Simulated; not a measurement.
Geometry optimisation, RKS B3LYP-D4/def2-SVP.

Input file:

```yaml
crystal:
  periodic: [false, false, false]
  atoms:
    - { symbol: Al, position_ang: [0.01297, 0.171417, 0.200083] }
    - { symbol: C, position_ang: [0.011864, 0.166858, 2.158797] }
    - { symbol: H, position_ang: [-0.936941, -0.223756, 2.558901] }
    - { symbol: H, position_ang: [0.848006, -0.433101, 2.552188] }
    - { symbol: H, position_ang: [0.134757, 1.192321, 2.549687] }
    - { symbol: Cl, position_ang: [1.805879, 0.075492, -0.901328] }
    - { symbol: Cl, position_ang: [-1.766227, 0.38275, -0.906582] }
    - { symbol: H, position_ang: [-0.312222, -2.49885, 0.807935] }
    - { symbol: H, position_ang: [-0.226287, -1.976831, 1.296019] }
basis:
  gaussian: { orbitals: def2-SVP }
hamiltonian:
  xc: b3lyp
  dispersion: d4
relax:
  f_tol: 0.03
  max_steps: 50
```

Launched with:

```bash
$ dft run input.yaml --threads 2 --pin off --max-ram 3072MiB --backend cpu --events-out ev --progress --plain --runs-dir out
```

Task: Where does it end, and by what steps?

Result: The run converged. The force dipped under the threshold on the way, but the program's further checks kept it going. After 20 steps the energy has fallen by 0.171 eV; H9 moved furthest, 0.82 Å.

```csv
step,energy less start (eV),largest force component (eV/Å),accepted
0,0.0000,1.241,yes
1,-0.0996,0.277,yes
2,-0.1086,0.861,yes
3,-0.0239,1.009,no
4,-0.1293,0.124,yes
5,-0.1360,0.064,yes
6,-0.1439,0.120,yes
7,-0.1399,0.361,no
8,-0.1464,0.360,yes
9,-0.1500,0.206,yes
10,-0.1197,1.051,no
11,-0.1567,0.118,yes
12,-0.1602,0.129,yes
13,-0.1671,0.057,yes
14,-0.1673,0.050,yes
15,-0.1692,0.097,yes
16,-0.1704,0.108,yes
17,-0.1647,0.613,no
18,-0.1711,0.006,yes
19,-0.1710,0.161,no
20,-0.1713,0.010,yes
```

```xyz
9
Properties=species:S:1:pos:R:3
Al 0.009 0.013 0.360
C 0.015 0.338 2.267
H -0.921 -0.001 2.739
H 0.862 -0.164 2.761
H 0.112 1.420 2.467
Cl 1.810 -0.206 -0.722
Cl -1.770 0.136 -0.773
H -0.647 -2.294 0.549
H 0.102 -2.386 0.668
```

Whether the end is a true minimum wasn't checked by a vibrational analysis.

Time of the run: 52 s on 2 threads of Arm Neoverse V1, with other jobs on the host, peak memory 0.19 GiB.
